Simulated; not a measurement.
Reactions of CH₉GeNSi (`[CH3][GeH]([NH2])[SiH3]`).

Computed with an electronic-structure code on PBE0-D4/def2-TZVP structures; ΔE is electronic, products minus reactants. CCSD(T)/CBS adds triple-zeta CCSD(T) − MP2 to the extrapolated MP2 energy (def2 sets, frozen cores). This one scheme is used for every species, atoms too. For atomizations the MP2-based limit and the directly extrapolated one differ by several kJ/mol either way, and by 10 to 25 for some Ge, Se and Sn compounds, so smaller differences from it don't rank the levels. Functionals use def2-TZVPP. B3LYP here is the variant with VWN-RPA as its local correlation; programs differ in this. No spin–orbit coupling; open shells (•) take unrestricted orbitals. Spin–orbit coupling would lower the free atoms: a little for C, Si; clearly for Ge. Bonds to As, Ge are less sure, by a few kJ/mol each and by 10 to 20 or more in all where they break to atoms, as the def2 sets lack core-valence functions. Scalar relativity is left out up to krypton. One conformer a species, not always the lowest.

```tsv
reaction	B3LYP-D4 (eV)	CCSD(T)/CBS(def2) (eV)
`[CH3][GeH]([NH2])[SiH3]` → `C[N]([SiH3])[GeH3]`	0.33	0.36
`[CH3][GeH]([NH2])[SiH3]` + `CC[AsH]N` → `[CH3][GeH]([NH2])[NH2]` + `CC[AsH][SiH3]`	-0.59	-0.67
`[CH3][GeH]([NH2])[SiH3]` → `[CH3][Ge][NH2]` + SiH₄	0.78	0.94
`[CH3][GeH]([NH2])[SiH3]` → C• + Ge• + 9 H• + N• + Si•	43.20	43.32
`[CH3][GeH]([NH2])[SiH3]` + `BC[SiH2]F` → `[CH3][GeH]([NH2])[F]` + `BC[SiH2][SiH3]`	0.59	0.61
`[CH3][GeH]([NH2])[SiH3]` + `O[SiH2]C(O)Cl` → `[CH3][GeH]([NH2])[Cl]` + `O[SiH2]C(O)[SiH3]`	-1.16	-1.20
`[CH3][GeH]([NH2])[SiH3]` + H–F → `[CH3][GeH]([F])[SiH3]` + NH₃	-0.71	-0.61
`[CH3][GeH]([NH2])[SiH3]` + `[CH3][Ge]([NH2])([OH])[F]` → `[CH3][GeH]([CH3])[SiH3]` + `[NH2][Ge]([NH2])([OH])[F]`	-0.13	-0.14
`[CH3][GeH]([NH2])[SiH3]` + H₂S → `[CH3][GeH]([NH2])[SH]` + SiH₄	-0.46	-0.47
`[CH3][GeH]([NH2])[SiH3]` + `COCC(=N)O` → `C[O][GeH]([CH3])[SiH3]` + `N=C(O)CN`	-0.24	-0.23
```

Largest T1 diagnostic: 0.014, for `[CH3][Ge][NH2]`.

Wall-clock times of runs on species here (2 to 15 atoms): PBE0-D4/def2-TZVPP single point (24 runs), 0.15 to 20 s each on 2 to 4 threads, plus one NVIDIA H100 GPU for one of the runs; CCSD(T)/def2-TZVPP single point (24 runs), 0.25 s to 8.2 min each on 2 to 4 threads, plus one NVIDIA H100 GPU for 3 of the runs. They ran on various AMD EPYC, Arm Neoverse and Intel Xeon processors (where recorded). Some hosts and some GPUs were shared, so the times are rough. The program was a development build.
